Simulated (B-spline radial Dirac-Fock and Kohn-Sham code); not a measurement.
Electron momentum distribution of Fr⁴¹⁺: Compton profiles

System: francium as Fr⁴¹⁺ in the configuration 1s2 2s2 2p6 3s2 3p6 3d10 4s2 4p6 4d10.

Input of the calculation (task.json; shells as n, l, electrons):

```json
{"items": [{
  "Z": 87,
  "q": 41,
  "cfg": [[1, 0, 2], [2, 0, 2], [2, 1, 6], [3, 0, 2], [3, 1, 6], [3, 2, 10], [4, 0, 2], [4, 1, 6], [4, 2, 10]],
  "A": 223,
  "rrms": 5.6951,
  "do": ["scatter"],
  "s": [0.0, 0.05, 0.1, 0.15, 0.2, 0.25, 0.3, 0.35, 0.4, 0.45, 0.5, 0.6, 0.7, 0.8, 0.9, 1.0, 1.1, 1.2, 1.4, 1.6, 1.8, 2.0, 2.5, 3.0, 3.5, 4.0, 5.0, 6.0],
  "pz": [0, 0.1, 0.14, 0.21, 0.3, 0.43, 0.62, 0.9, 1.3, 1.9, 2.7, 3.9, 5.6, 8.1, 12.0, 17.0, 24.0, 35.0, 51.0, 73.0, 110.0],
  "hv_scatter": [5000, 8047.8, 20000, 30000, 50000, 100000, 500000, 1000000]
}]}
```

Command: `python xray_run.py task.json out`

Level of theory: the impulse approximation on Dirac-Fock densities; an atomic code on a B-spline grid. pz is in atomic units of momentum; subshell profiles are per electron, for a selection of subshells; open shells are spread over both j values by their weights.

```tsv
pz	J total	J 2p1/2	J 3p1/2	J 4d5/2
2.7	1.891	0.0140	0.0365	0.0570
3.9	1.728	0.0140	0.0360	0.0550
5.6	1.422	0.0139	0.0343	0.0463
8.1	0.9752	0.0139	0.0293	0.0249
12	0.5795	0.0135	0.0178	0.00530
17	0.3552	0.0124	0.00643	0.00302
24	0.1863	0.0100	0.00166	0.00199
35	0.07563	0.00592	0.00134	0.000445
51	0.02711	0.00229	0.000700	4.56e-05
73	0.009837	0.000622	0.000195	3.23e-06
110	0.002888	0.000101	3.02e-05	< 1e-6
```

Q: What is the peak value J(0), and which subshell contributes most to it?

A: J(0) = 2.037. The 4d5/2 subshell gives the largest part, 17 %.

Mean momentum ⟨p⟩ by subshell (a.u.): 1s1/2 100, 2s1/2 35.7, 2p1/2 46.6, 2p3/2 38.7, 3s1/2 18.0, 3p1/2 21.4, 3p3/2 19.1, 3d3/2 22.9, 3d5/2 22.2, 4s1/2 10.5, 4p1/2 11.8, 4p3/2 10.9, 4d3/2 12.3, 4d5/2 12.0.
